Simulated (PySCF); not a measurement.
Cost of one run: excited-state job, `C#CCN(C)C(C)=S`.

Method: TDDFT wB97X-D/def2-SVPD, vertical, gas phase, core orbitals frozen in the response (PySCF 2.14.0, density-fitted response routines). Geometry: GFN2-xTB. Work: 8 singlets by full TDDFT, 3 Tamm–Dancoff triplets, polarisability, density fitting. The command runs a driver script over a list of jobs; the input below is this job's line of settings and its coordinates in Å.

Command:
```bash
OMP_NUM_THREADS=1 python probes_run.py task.json out
```

Input:
```
{"job": {"kind": "uv", "xc": "wB97X-D", "basis": "def2-SVPD", "nstates": 8, "ntriplets": 3}, "charge": 0, "multiplicity": 1}
C     -2.284456    -0.493997     2.288648
C     -1.980219    -0.199495     1.169220
C     -1.559964     0.130034    -0.178887
N     -0.120994     0.009003    -0.330372
C      0.449119    -1.287397    -0.049040
C      0.632211     1.058798    -0.689405
C      2.109549     0.847520    -0.790533
S     -0.004372     2.541763    -1.032005
H     -2.577459    -0.729869     3.267966
H     -1.828234     1.167810    -0.406140
H     -2.063004    -0.533825    -0.894122
H      0.969045    -1.686282    -0.923766
H      1.154899    -1.238415     0.783561
H     -0.351971    -1.969590     0.226409
H      2.343601     0.085857    -1.534530
H      2.581393     1.781072    -1.083092
H      2.523858     0.529045     0.166181
```

Hardware: Arm Neoverse V1, one thread, shared host with 32 logical CPUs at a one-minute load of 13. PySCF's memory limit was set to 1040 MB.

**Question.** How large is the basis?

**Answer.** 239 functions for 68 electrons, with 878 fitting functions; the fitted three-index integrals, 878 × 239 × 240/2 numbers of 8 bytes, come to 190 MiB.

**Question.** What wall time should be expected on this hardware?

**Answer.** About 57 s. The SCF took 15 cycles.

**Question.** Estimate the peak memory.

**Answer.** About 1.1 GiB. Peak memory is the resident size of the whole Python process, interpreter and libraries included.

**Question.** At this speed, how long would 500 such jobs take on 32 cores, one job a core?

**Answer.** 500/32 gives 16 rounds of 57 s, about 15 min of wall time and 7.9 core-hours, if the jobs don't slow each other.

Times come from a shared host and carry two figures at best.

The run converged: HOMO -7.76 eV, LUMO 0.90 eV; lowest singlet 3.51 eV; lowest triplet 3.23 eV (Tamm–Dancoff); mean polarisability 102.1 au.
